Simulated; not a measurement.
A set of 12 reactions (redistribution), with CCSD(T)/CBS values in kJ/mol:

| reaction | ΔE |
| --- | --- |
| `CC(C)[O][MgH]` + `C[N](C)[Sn][F]` → `C[N](C)[MgH]` + `CC(C)[O][Sn][F]` | 59.1 |
| `CC(=S)[SeH]` + `C[SiH2]C(N)F` → `NC(F)[SeH]` + `C[SiH2]C(C)=S` | 19.5 |
| `CC(=O)N[SiH2]Cl` + `BCCB` → `BCC[SiH2]Cl` + `BNC(C)=O` | -39.3 |
| `OB(F)[SiH2]S` + `CO[SiH3]` → `[SiH3]S` + `CO[SiH2]B(O)F` | -3.1 |
| `BB(C)CCl` + `FC[SiH2]S` → `CB(F)CCl` + `BC[SiH2]S` | -292.2 |
| `O[SiH2]PS` + `O=C1C[SiH]1O` → `O=C1C[SiH]1[SiH2]O` + `OPS` | 97.8 |
| `OB(F)[SiH2]S` + `[F][Hf]([F])([F])[Br]` → `OB(F)[SiH2]Br` + `[F][Hf]([F])([F])[SH]` | 27.7 |
| `C[SiH2]B(O)O` + `C[O][Zn][F]` → `OB(O)[O][Zn][F]` + `C[SiH2]C` | -264.7 |
| `C#[C][InH][NH2]` + `[Cl][GeH2][Cl]` → `[NH2][InH][Cl]` + `C#[C][GeH2][Cl]` | -40.7 |
| `Cl[SiH]1CO1` + `C[SiH2][SiH2][AsH2]` → `[AsH2][SiH]1CO1` + `C[SiH2][SiH2]Cl` | 11.3 |
| `C[Si](N)(N)S` + `N[SiH2][SiH3]` → `C[Si](N)(N)[SiH3]` + `N[SiH2]S` | 12.5 |
| `C[SiH2]NPS` + `O[BH][AlH2]` → `C[SiH2]N[PH][AlH2]` + `OBS` | -116.0 |

Computed with an electronic-structure code on PBE0-D4/def2-TZVP structures; ΔE is electronic, products minus reactants. CCSD(T)/CBS adds triple-zeta CCSD(T) − MP2 to the extrapolated MP2 energy (def2 sets, frozen cores). This one scheme is used for every species. Functionals use def2-TZVPP. Elements past krypton have def2 core potentials. For As, Br, Ge, Hf, In, Mg, Se, Sn outer-core shells are correlated without core-valence functions, which leaves a few kJ/mol of doubt a bond. Scalar relativity is left out up to krypton. Each species was taken in one conformer, which may not be the lowest.

Q: Give the mean, mean absolute and largest difference (level minus CCSD(T)/CBS, kJ/mol) for: r2SCAN-D4, PBE0-D4, ωB97M-V, B2PLYP, PBE, r2SCAN, PBE0, HF/def2-TZVPP, MP2/def2-TZVPP, SCS-MP2/def2-TZVPP, CCSD/def2-TZVPP, SCS-MP2/def2-QZVPP, HF/CBS(def2), CCSD/CBS(def2). (An estimate is asked.)

A: The calculation gave: 
| level | mean | mean absolute | largest |
| --- | --- | --- | --- |
| r2SCAN-D4 | 1.1 | 3.2 | 9.9 |
| PBE0-D4 | 1.6 | 3.8 | 12.3 |
| ωB97M-V | 0.1 | 1.7 | -6.8 |
| B2PLYP | -0.6 | 2.5 | -9.1 |
| PBE | 2.8 | 8.1 | 28.6 |
| r2SCAN | 1.1 | 3.2 | 9.6 |
| PBE0 | 1.1 | 4.1 | 12.6 |
| HF/def2-TZVPP | -5.9 | 8.4 | -52.1 |
| MP2/def2-TZVPP | 0.0 | 5.5 | -15.6 |
| SCS-MP2/def2-TZVPP | -0.6 | 2.9 | -6.8 |
| CCSD/def2-TZVPP | -1.4 | 2.8 | -11.0 |
| SCS-MP2/def2-QZVPP | -0.3 | 2.1 | -5.6 |
| HF/CBS(def2) | -5.7 | 8.0 | -50.9 |
| CCSD/CBS(def2) | -0.9 | 1.6 | -8.6 |

The largest T1 diagnostic in the set is 0.017, for `C[N](C)[Sn][F]` (customary mark 0.02).

CCSD(T)/CBS is a level of theory with its own doubt, and the functionals carry their triple-zeta basis error, so these figures describe this set and don't rank the functionals.

Wall times of runs on species here (5 to 15 atoms): PBE0-D4/def2-TZVPP single point (47 runs), 0.7 to 9.6 s each on 2 to 4 threads, plus one NVIDIA H100 GPU for 3 of the runs; B97M-V/def2-TZVPP single point (34 runs), 1.9 to 49 s each on 2 to 4 threads; wB97M-V/def2-TZVPP single point (47 runs), 2.5 to 32 s each on 2 to 4 threads, plus one NVIDIA H100 GPU for 3 of the runs; CCSD(T)/def2-QZVPP single point (2 runs), 20 to 33 s each on one NVIDIA H100 GPU, with 2 threads; PBE0-D4/def2-TZVP relaxation (47 runs), 6 s to 6.3 min each on 2 to 4 threads, plus one NVIDIA H100 GPU for 3 of the runs; PBE0-D4/def2-TZVP vibrational analysis (32 runs), 17 s to 8.7 min each on 2 to 4 threads. They ran on various AMD EPYC, Arm Neoverse and Intel Xeon processors (where recorded). Some hosts and some GPUs were shared with other jobs. The program was a development build.
